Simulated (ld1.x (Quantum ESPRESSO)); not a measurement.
## Scattering properties, TM potential for Nd (Z = 60)

| Item | Value |
| --- | --- |
| Element | neodymium |
| Generator | ld1.x (Quantum ESPRESSO) 7.5 |
| Type | norm-conserving Troullier–Martins (Kleinman–Bylander form) |
| Functional | PBEsol |
| Relativity | scalar-relativistic |
| Frozen core | [Kr] 4d10 |
| Valence charge | 14 |
| Reference configuration | 4f4 5s2 5p6 5d0 6s1 6p1 |
| Partial waves | 5p (bound): rc 2.90 bohr; 5d (bound, empty): rc 2.90 bohr; 4f (bound): rc 0.95 bohr; 5s (bound): rc 1.85 bohr |
| Local potential | the s channel |
| Core correction | Bessel-smoothed model core, default radius (core density twice the valence density) |

Occupied shells without a wave of their own: 6p, 6s. They enter only through the test configuration that unscreens the potential, and ld1.x also counts them in the model core charge.

The phase is arctan(r·u′/u) with u = r·R(r), unwrapped; energies in Ry, scanned from -5 to 5 Ry. A pole is an energy at which the radial function vanishes at the test radius. The pseudo phase is shifted by a multiple of π to meet the all-electron one at the reference energy, and phase errors are pseudo minus all-electron; the curves can meet again beyond the range given. Levels narrower than the energy grid can be missing from the lists of poles.

| channel | radius (bohr) | reference energy (Ry) | poles, all-electron | poles, pseudo | unbroken range about the reference energy with phases within 0.05 rad | phase error 1 Ry above the reference energy (rad) |
| --- | --- | --- | --- | --- | --- | --- |
| s | 3.16 | -3.07 | -3.02, 2.15 | -3.02, 1.81 | below -0.5 | -0.001 |
| p | 3.16 | -1.71 | -1.57, 3.29 | -1.57, 3.12 | below 0.4 | -0.003 |
| d | 3.16 | -0.21 | 0.48 | 0.47 | below 2.2 | -0.001 |
| f | 3.16 | -0.22 | -0.17, 2.96 | -0.17, 3.06 | below 4.2 | +0.006 |

ld1.x takes every shell without a wave as core, so the model core holds the 6p, 6s electrons as well and exchange and correlation see them twice. This cancels in the reference configuration, but the file is broken for other ones, and its errors say nothing about a proper core correction.

Phases in the f channel:

| E (Ry) | all-electron | pseudo |
| --- | --- | --- |
| -5.00 | 1.435 | 1.435 |
| -4.48 | 1.428 | 1.428 |
| -3.96 | 1.420 | 1.420 |
| -3.44 | 1.411 | 1.411 |
| -2.92 | 1.399 | 1.399 |
| -2.40 | 1.384 | 1.384 |
| -1.88 | 1.364 | 1.364 |
| -1.36 | 1.336 | 1.336 |
| -0.84 | 1.287 | 1.287 |
| -0.32 | 0.998 | 0.999 |
| 0.20 | -1.906 | -1.905 |
| 0.72 | -2.153 | -2.148 |
| 1.24 | -3.076 | -3.037 |
| 1.76 | -4.273 | -4.248 |
| 2.28 | -4.566 | -4.552 |
| 2.80 | -4.686 | -4.672 |
| 3.32 | -4.764 | -4.747 |
| 3.84 | -4.842 | -4.813 |
| 4.36 | -4.959 | -4.896 |
| 4.88 | -5.284 | -5.049 |

The run behind this took 1.9 s of wall time on one thread (processor not recorded).
